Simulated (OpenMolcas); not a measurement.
## A ladder of methods for C3H7B (SMILES C=CBC)

C3H7B has 11 atoms, charge 0, and is taken as a singlet. SMILES: `C=CBC`. Geometry: relaxed at PBE0-D4/def2-TZVP. This is one conformer, not always the lowest.

Quantity: the HOMO–LUMO gap, in eV. The values are calculated.

```tsv
level	kind	program	value (eV)	CPU time
HF/6-31G* (spherical functions)	Hartree–Fock	OpenMolcas	12.92	3.4 s
SVWN5/6-31G* (spherical functions)	LDA	OpenMolcas	4.55	16 s
PBE/6-31G* (spherical functions)	GGA	OpenMolcas	4.61	23 s
revPBE/6-31G* (spherical functions)	GGA	OpenMolcas	4.63	24 s
r2SCAN/6-31G* (spherical functions)	meta-GGA	OpenMolcas	5.06	29 s
BHLYP/6-31G* (spherical functions)	global hybrid	OpenMolcas	8.76	21 s
M06-2X/6-31G* (spherical functions)	hybrid meta-GGA	OpenMolcas	8.85	28 s
B2PLYP/6-31G* (spherical functions)	double hybrid	OpenMolcas	9.01	14 s
```

The values span 4.55 to 12.92 eV. Orbital gaps aren't excitation energies, and those of double hybrids come from the SCF part alone; they tend to grow with the share of exact exchange. CPU times are rough (shared hosts, several kinds of processor): they show what a rung costs within a factor of a few.

Hardware used for the timed runs behind this: one thread of Intel Xeon 6975P-C (Granite Rapids). The machines were shared with other jobs.
